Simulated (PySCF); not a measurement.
**SiGe2H7O2F**

SiGe2H7O2F is a small molecule, neutral, singlet. The structure, one conformer, was relaxed in the gas phase by PBE0-D3(BJ)/def2-SVP. No frequency run checks that it is a minimum.

SMILES: F[SiH]([O][GeH3])[O][GeH3]

```xyz
13

Si    0.218   -0.644    1.229
O     1.045    0.184    0.080
Ge    2.017   -0.309   -1.338
O    -1.272   -0.006    1.411
Ge   -2.258    1.022    0.328
F     0.104   -2.177    0.703
H     0.918   -0.674    2.526
H     2.989   -1.420   -0.906
H     1.053   -0.801   -2.430
H     2.763    0.959   -1.772
H    -3.687    0.931    0.880
H    -1.711    2.455    0.399
H    -2.172    0.463   -1.103
```
(Å; atoms numbered from 1)

Shieldings: GIAO PBE0/pcSseg-1. Shifts are against computed references at the same level: H TMS (σ 31.27 ppm), Si TMS (σ 352.0 ppm). Core levels by delta-SCF with SCAN, pcX-2 on the ionised atom and pcseg-1 elsewhere, spin-free X2C (2p3/2 is the spin-free 2p value less a third of a first-order spin-orbit splitting); from the vacuum level, for chosen atoms.

Question: Give the shieldings and core levels atom by atom.

Answer: 
| atoms | bonded to | σ (ppm) | δ (ppm) | core level (eV) |
| --- | --- | --- | --- | --- |
| Si1 | 1 F + 2 O + 1 H | 409.2 | -57.2 | 2p3/2 108.30 |
| O2 | 1 Ge + 1 Si | 294.9 | - | 1s 537.66 |
| Ge3 | 1 O + 3 H | 1413.3 | - | - |
| O4 | 1 Ge + 1 Si | 289.7 | - | 1s 537.61 |
| Ge5 | 1 O + 3 H | 1417.3 | - | - |
| F6 | 1 Si | 309.6 | - | 1s 692.10 |
| H7 | 1 Si | 26.82 | 4.45 | - |
| H8 H9 H10 | 1 Ge | 26.05 | 5.21 | - |
| H11 H12 H13 | 1 Ge | 26.07 | 5.20 | - |

Values are those of this one static structure, with the three H of a rotating XH3 group averaged; atoms that internal rotation interchanges would show their mean in an NMR spectrum.

Question: By CAM-B3LYP/def2-SVPD (TDDFT singlets, Tamm-Dancoff triplets, ionisation by delta-SCF), where does absorption start, and what does vertical ionisation take?

Answer: The lowest singlet lies at 7.45 eV (f 0.006), the strongest of the first 6 at 8.21 eV (f 0.104), the lowest triplet at 7.04 eV; vertical ionisation takes 10.97 eV.

Shieldings and excitations lack spin-orbit coupling, which matters at and next to atoms heavier than Zn.

Cost: 3 timed runs behind this (inputs of 13 atoms) needed 37 s to 6.5 min of wall time each, on one thread of Intel Xeon Platinum 8488C. For example: PBE0/pcSseg-1 NMR shielding, 37 s; TDDFT CAM-B3LYP/def2-SVPD, 6.5 min. Each time covers all that its run computed. The hosts were shared, so the times are rough.
